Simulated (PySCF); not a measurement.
Unrelated species, one level of theory. Method: PySCF 2.14.0, density-fitted response routines, TDDFT wB97X-D/def2-SVPD, vertical, gas phase, core orbitals frozen in the response. Geometries: GFN2-xTB; one conformer of each isolated species. Triplets are in the Tamm–Dancoff approximation. 'Strongest' means the level of largest summed f among the lowest 8 singlets; it needn't be the same kind of state in each.

Task: Rank by computed HOMO–LUMO gap, highest first.
A. `C=C(F)C(F)(F)F`
B. `CN1C=NC(F)=C1`
C. `FC(F)(F)C(F)(F)F`
D. `NNCC(F)(F)F`

Result: C (15.98 eV), A (11.54 eV), D (11.39 eV), B (10.53 eV).

```json
{"SMILES": "FC(F)(F)C(F)(F)F", "gap (eV)": "15.98", "α (au)": "31.8", "HOMO (eV)": "-13.64", "f (strongest)": "0.25", "T1 (eV)": "10.91", "first f ≥ 0.01 (nm)": "105", "S1 mainly": "H→L+1/L+2 (≥73%)"}
{"SMILES": "C=C(F)C(F)(F)F", "gap (eV)": "11.54", "α (au)": "40.6", "HOMO (eV)": "-10.64", "f (strongest)": "0.36", "T1 (eV)": "4.49", "first f ≥ 0.01 (nm)": "163", "S1 mainly": "H→L (97%)"}
{"SMILES": "NNCC(F)(F)F", "gap (eV)": "11.39", "α (au)": "46.8", "HOMO (eV)": "-9.24", "f (strongest)": "0.08", "T1 (eV)": "6.57", "first f ≥ 0.01 (nm)": "184", "S1 mainly": "H→L (84%)"}
{"SMILES": "Cn1cnc(F)c1", "gap (eV)": "10.53", "α (au)": "58.9", "HOMO (eV)": "-8.52", "f (strongest)": "0.15", "T1 (eV)": "4.53", "first f ≥ 0.01 (nm)": "194", "S1 mainly": "H→L+1 (92%)"}
```

H and L stand for HOMO and LUMO. A slash joins orbitals within 0.01 eV of each other, whose weights are summed (≥ marks a lower bound).

Run times: 4 timed runs behind this (TDDFT wB97X-D/def2-SVPD; inputs of 8 to 12 atoms) took 18 to 67 s of wall time each, on one thread of Intel Xeon at 2.7 GHz (where recorded). Some hosts were shared with other jobs.
